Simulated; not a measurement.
Ionisation ladder of zinc, from Zn to Zn9+. Each ion is in the ground configuration listed by NIST, and IE = E(next ion) - E(this ion). All-electron calculation, Dirac Kohn-Sham, PBE, spin-unpolarised, spherical densities, point nucleus; open shells fill j = l - 1/2 first. Program: a radial shooting solver on a logarithmic mesh with Libxc functionals.

species  configuration  E (hartree)  IE, Delta-SCF (eV)  IE, NIST (eV)       kind  error (eV)
Zn       [Ar] 3d10 4s2  -1796.08415               9.889          9.394       exp.      +0.495
Zn+      [Ar] 3d10 4s1  -1795.72074              18.443         17.964       exp.      +0.478
Zn2+         [Ar] 3d10  -1795.04297              40.375         39.723       exp.      +0.652
Zn3+          [Ar] 3d9  -1793.55920              61.628          59.57       exp.      +2.055
Zn4+          [Ar] 3d8  -1791.29443              85.458             83  semi-emp.      +2.858
Zn5+          [Ar] 3d7  -1788.15390              111.58            108  semi-emp.        +3.6
Zn6+          [Ar] 3d6  -1784.05332              139.81            134  semi-emp.        +5.9
Zn7+          [Ar] 3d5  -1778.91550              169.99            174  semi-emp.        -3.9
Zn8+          [Ar] 3d4  -1772.66833              202.67            203  semi-emp.        -0.3
Zn9+          [Ar] 3d3  -1765.22045              236.58            238     theory        -1.4

Reference values: NIST Atomic Spectra Database (exp. = measured, semi-emp. = semi-empirical, theory = theoretical value adopted there). Errors are taken from the NIST values before rounding. The ionisation energy per charge of the ion left behind rises most, in proportion, at Zn2+ ([Ar] 3d10), from 9.221 to 13.458 eV. Against the entries that are not theoretical the mean signed error is +2.4 % and the largest +5.3 %. Spin polarisation and multiplet splitting are left out, so open shells lie too high by an amount that depends on their filling.

Beside tabulated values, note that spin-unpolarised runs miss the spin-polarisation part of the exchange energy of open shells.

Run times: 11 timed runs behind this took 0.08 to 3.6 s of wall time each (median 0.1 s), on one thread (processor not recorded).
